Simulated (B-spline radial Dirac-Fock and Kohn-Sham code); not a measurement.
## Kohn-Sham estimates against Dirac-Fock for the levels of No⁵⁶⁺

System: the No⁵⁶⁺ ion in the configuration [Kr] 4d10.

The density-functional columns are spherical, spin-unpolarised Dirac-Kohn-Sham results without Breit or QED terms: −ε is minus the orbital energy of the initial state and ΔSCF the difference of two total energies. The reference in the last column comes from Dirac-Fock energy differences between relaxed states, corrected for Breit and QED terms. All numbers are from a radial finite-basis atomic code, in eV; a selection of levels is shown. The Kohn-Sham columns are given as differences from the reference. For the 1s level of heavy atoms much of the gap between ΔSCF and the reference is the Breit and QED part, -1067.1 eV here; for other levels the error of the functional can be larger.

| level | LDA −ε − DF | LDA ΔSCF − DF | Dirac-Fock |
| --- | --- | --- | --- |
| 1s | +120.3 | +1078.9 | 152191.7 |
| 2s | -215.3 | +0.5 | 32218.8 |
| 2p1/2 | -117.5 | +159.4 | 31243.9 |
| 2p3/2 | -191.8 | +15.8 | 24838.2 |
| 3s | -149.1 | -63.8 | 10615.6 |
| 3p1/2 | -117.4 | -25.9 | 10177.3 |
| 3p3/2 | -119.1 | -40.5 | 8619.9 |
| 3d3/2 | -91.7 | -0.4 | 7962.1 |
| 3d5/2 | -95.8 | -8.3 | 7670.0 |
| 4s | -78.4 | -33.8 | 4734.2 |
| 4p1/2 | -61.7 | -16.2 | 4531.2 |
| 4p3/2 | -63.9 | -23.1 | 4031.2 |
| 4d3/2 | -38.0 | +4.6 | 3720.3 |
| 4d5/2 | -39.6 | +1.9 | 3626.5 |

For the outermost level NIST gives 3627 ± 5 eV (theoretical); the differences from it are LDA −ε -40.06, LDA ΔSCF +1.38, Dirac-Fock -0.48 eV.

Values without a named source are computed, but for edge energies of neutral atoms, which are taken from tables.
